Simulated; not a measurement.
Input (MP2/def2-TZVP):

Input:
```yaml
crystal:
  periodic: [false, false, false]
  atoms:
    - {symbol: Te, position_ang: [0.25471891, 0.08865069, -0.20027219]}
    - {symbol: C, position_ang: [-1.38025393, -0.47857330, 1.09351974]}
    - {symbol: H, position_ang: [-1.02245318, -1.15527232, 1.86365400]}
    - {symbol: H, position_ang: [-2.10754438, -0.99218006, 0.46527763]}
    - {symbol: H, position_ang: [-1.83386232, 0.40905636, 1.52410392]}
basis:
  gaussian:
    orbitals: def2-TZVP
magnetization: {spin_polarized: true, initial_magnetization: 1}
correlation: {method: mp2, electrons: outside_noble_gas}
relax: {f_tol: 0.003, max_steps: 100}
```

End of the output:

```
second order -7.68279643 eV of doubles, -0.00000000 eV of singles
the calculation of the forces begins
relax step   2: F+E_penalty+E_count = -8351.31496857 eV  Δ(F+E_penalty+E_count) = -1.668e-3 eV  max|allowed force component| = 6.298e-2 eV/Å  Δτ_max = 0.0157 Å  (43 SCF iters, accepted)
these checks for a lower state are left out or cut short: starts, cluster_reference, orbital_swaps, neighbouring_geometries, increment
integrals: 0.06 GiB planned
909 factors; integrals over basis functions are off by at most 3.4e-4 eV
mean field: 0.29 GiB planned
mean field -8343.63236584 eV, -306.6228339273 hartree, gradient 2.8e-6 eV, S^2 0.763249; 0 other end points of the search recorded, 0 dependent functions left out
10 core orbitals not correlated
reference -8343.63236584 eV, -306.6228339273 hartree; 7, 6 occupied and 82, 83 virtual orbitals, 909 factors
densities: 0.30 GiB planned
second order -7.68297891 eV of doubles, -0.00000000 eV of singles
the calculation of the forces begins
relax step   3: F+E_penalty+E_count = -8351.31534474 eV  Δ(F+E_penalty+E_count) = -3.762e-4 eV  max|allowed force component| = 8.186e-3 eV/Å  Δτ_max = 0.0060 Å  (44 SCF iters, accepted)
these checks for a lower state are left out or cut short: starts, cluster_reference, orbital_swaps, neighbouring_geometries, increment
integrals: 0.06 GiB planned
909 factors; integrals over basis functions are off by at most 3.4e-4 eV
mean field: 0.29 GiB planned
mean field -8343.63222249 eV, -306.6228286594 hartree, gradient 2.3e-6 eV, S^2 0.763251; 0 other end points of the search recorded, 0 dependent functions left out
10 core orbitals not correlated
reference -8343.63222249 eV, -306.6228286594 hartree; 7, 6 occupied and 82, 83 virtual orbitals, 909 factors
densities: 0.30 GiB planned
second order -7.68312686 eV of doubles, -0.00000000 eV of singles
the calculation of the forces begins
relax step   4: F+E_penalty+E_count = -8351.31534935 eV  Δ(F+E_penalty+E_count) = -4.608e-6 eV  max|allowed force component| = 1.494e-3 eV/Å  Δτ_max = 0.0010 Å  (39 SCF iters, accepted)
these checks for a lower state are left out or cut short: cluster_reference
integrals: 0.06 GiB planned
909 factors; integrals over basis functions are off by at most 3.4e-4 eV
mean field: 0.29 GiB planned
mean field evaluation 96: about -8343.6314 eV, gradient 2.0e-1 eV
mean field evaluation 128: about -8343.6288 eV, gradient 2.8e-2 eV
mean field -8343.63222249 eV, -306.6228286594 hartree, gradient 2.3e-6 eV, S^2 0.763251; 7 other end points of the search recorded, 0 dependent functions left out
10 core orbitals not correlated
reference -8343.63222249 eV, -306.6228286594 hartree; 7, 6 occupied and 82, 83 virtual orbitals, 909 factors
densities: 0.30 GiB planned
second order -7.68312686 eV of doubles, -0.00000000 eV of singles
the calculation of the forces begins
Total energy: -8351.31534935 eV, -306.9051783637 hartree
Atom 0 at     0.247148     0.085887    -0.194911 Å, force    -0.000849    -0.000504    -0.000292 eV/Å
Atom 1 at    -1.374624    -0.476546     1.089405 Å, force     0.001474     0.000696    -0.000318 eV/Å
Atom 2 at    -1.022893    -1.154231     1.862847 Å, force     0.000094    -0.000924     0.001257 eV/Å
Atom 3 at    -2.105862    -0.991331     0.465169 Å, force     0.000168    -0.000237    -0.001494 eV/Å
Atom 4 at    -1.833163     0.407902     1.523773 Å, force    -0.000888     0.000969     0.000847 eV/Å
Dipole moment:    -0.188724    -0.066631     0.144015 e Å
Checks for a lower state left out: cluster_reference
```
